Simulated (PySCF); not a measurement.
Symmetry of computed structures. Method: PySCF, PBE0-D3(BJ)/def2-SVP geometry optimisation, gas phase. The symmetry is that of the one conformer found, every atom within 0.08 Å of its image; none is proved a minimum here. Atoms past krypton carry def2 core potentials.

**Question.** What symmetry has `[OH:1][B:2]([OH:3])[Br:4]` with H–O1–B2–O3 0°, O1–B2–O3–H 180°?

**Answer.** Cs; asymmetric top; symmetry number 1; 2 operations, which sort the 6 atoms into 6 sets; dipole 2.21 D, in the ab plane, which is the mirror; A, B, C = 10261, 2869, 2242 MHz.

**Question.** What symmetry has `[CH2:1]=[C:2]=[CH:3][CH:4]=[CH2:5]` with C2–C3–C4–C5 180°?

**Answer.** Cs; near-prolate asymmetric top; symmetry number 1; 2 operations, which sort the 11 atoms into 10 sets; dipole 0.24 D, in the ab plane, which is the mirror; A, B, C = 34602, 2306, 2195 MHz; heavy atoms equivalent by symmetry: none.

**Question.** Point group, rotor type and polarity of difluorophosphine, `FPF`?

**Answer.** Cs; asymmetric top; symmetry number 1; 2 operations, which sort the 4 atoms into 3 sets; dipole 1.57 D, in the bc plane, which is the mirror; A, B, C = 23896, 8543, 6613 MHz.

**Question.** What symmetry has `[CH:1]#[C:2][CH:3]1[CH2:4][CH2:5]1`?

**Answer.** Cs; near-prolate asymmetric top; symmetry number 1; 2 operations, which sort the 11 atoms into 8 sets; dipole 0.91 D, in the ac plane, which is the mirror; A, B, C = 15960, 3330, 3164 MHz; heavy atoms equivalent by symmetry: C4/C5.

**Question.** Point group, rotor type and polarity of `[CH2:1]=[C:2]=[C:3]=[CH:4][CH3:5]` with H–C5–C4–C3 0° (nearest H)?

**Answer.** Cs; near-prolate asymmetric top; symmetry number 1; 2 operations, which sort the 11 atoms into 10 sets; dipole 0.77 D, in the ab plane, which is the mirror; A, B, C = 30236, 2197, 2075 MHz; heavy atoms equivalent by symmetry: none.

**Question.** Point group, rotor type and polarity of `[CH:1]1=[CH:2][CH2:3][CH:4]=[CH:5]1`?

**Answer.** C2v; near-oblate asymmetric top; symmetry number 2; 4 operations, which sort the 11 atoms into 6 sets; dipole 0.55 D, along b, the twofold axis; A, B, C = 8467, 8268, 4294 MHz; heavy atoms equivalent by symmetry: C1/C5, C2/C4.

**Question.** Point group, rotor type and polarity of `[F][Ti]([F])[F]` [radical]?

**Answer.** D3h; oblate symmetric top; symmetry number 6; 12 operations, which sort the 4 atoms into 2 sets; dipole forbidden by symmetry (computed 0.02 D).

**Question.** Point group, rotor type and polarity of `NBCl`?

**Answer.** Cs; near-prolate asymmetric top; symmetry number 1; 2 operations, which sort the 6 atoms into 6 sets; dipole 2.82 D, in the ab plane, which is the mirror; A, B, C = 51131, 5489, 4957 MHz.

**Question.** Point group, rotor type and polarity of InCl2F, `[F][In]([Cl])[Cl]`?

**Answer.** C2v; asymmetric top; symmetry number 2; 4 operations, which sort the 4 atoms into 3 sets; dipole 0.84 D.

Run times: 9 timed runs behind this (PBE0-D3(BJ)/def2-SVP geometry optimisation; inputs of 4 to 11 atoms) took 2.3 to 31 s of wall time each (median 11 s), on one thread of various AMD EPYC, Arm Neoverse and Intel Xeon processors (where recorded). Some hosts were shared, so the times are rough.
